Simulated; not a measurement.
Reactions of C₂H₈FNSi (`N[SiH2]CCF`).

Gas-phase electronic energies from the program, PBE0-D4/def2-TZVP geometries. CCSD(T)/CBS adds triple-zeta CCSD(T) − MP2 to the extrapolated MP2 energy (def2 sets, frozen cores). This one scheme is used for every species. DFT in def2-TZVPP. Triplets are unrestricted, without spin–orbit coupling. For Se outer-core shells are correlated without core-valence functions, which leaves a few kJ/mol of doubt a bond. Scalar relativity is left out up to krypton. Each species was taken in one conformer, which may not be the lowest.

| reaction | CCSD(T)/CBS(def2) (eV) |
| --- | --- |
| `N[SiH2]CCF` + HCl → `FCC[SiH2]Cl` + NH₃ | ? |
| `N[SiH2]CCF` + CH₃OH → `COCCF` + `N[SiH3]` | 0.77 |
| `N[SiH2]CCF` + NH₃ → `NC[SiH2]N` + `CF` | ? |
| `N[SiH2]CCF` → `[CH2]` (triplet) + `N[SiH2]CF` | ? |
| `N[SiH2]CCF` + H₂Se → `N[SiH2]C[SeH]` + `CF` | 0.08 |
| `N[SiH2]CCF` + CH₃OH → `CO[SiH2]N` + `CCF` | -1.21 |
| `N[SiH2]CCF` + PH₃ → `N[SiH2]P` + `CCF` | -0.24 |
| `N[SiH2]CCF` + `C=C` → `C=C[SiH2]N` + `CCF` | -0.10 |
| `N[SiH2]CCF` → `CC(F)[SiH2]N` | 0.16 |
| `N[SiH2]CCF` → `CN([SiH3])CF` | 0.77 |

Task: Fill in the missing values. (Best estimate.)

Result: Computed: `N[SiH2]CCF` + HCl → `FCC[SiH2]Cl` + NH₃: -0.56 eV; `N[SiH2]CCF` + NH₃ → `NC[SiH2]N` + `CF`: +0.64 eV; `N[SiH2]CCF` → `[CH2]` (triplet) + `N[SiH2]CF`: +4.80 eV.

Largest T1 diagnostic: 0.013, for PH₃.

Wall-clock times of runs on species here (2 to 13 atoms): PBE0-D4/def2-TZVPP single point (21 runs), 0.2 to 6.5 s each on 2 to 4 threads; PBE0-D4/def2-TZVP relaxation (21 runs), 0.65 to 64 s each on 2 to 4 threads, plus one NVIDIA H100 GPU for one of the runs. They ran on various AMD EPYC and Arm Neoverse processors (where recorded). Some hosts and some GPUs were shared, so the times are rough. The program was a development build.
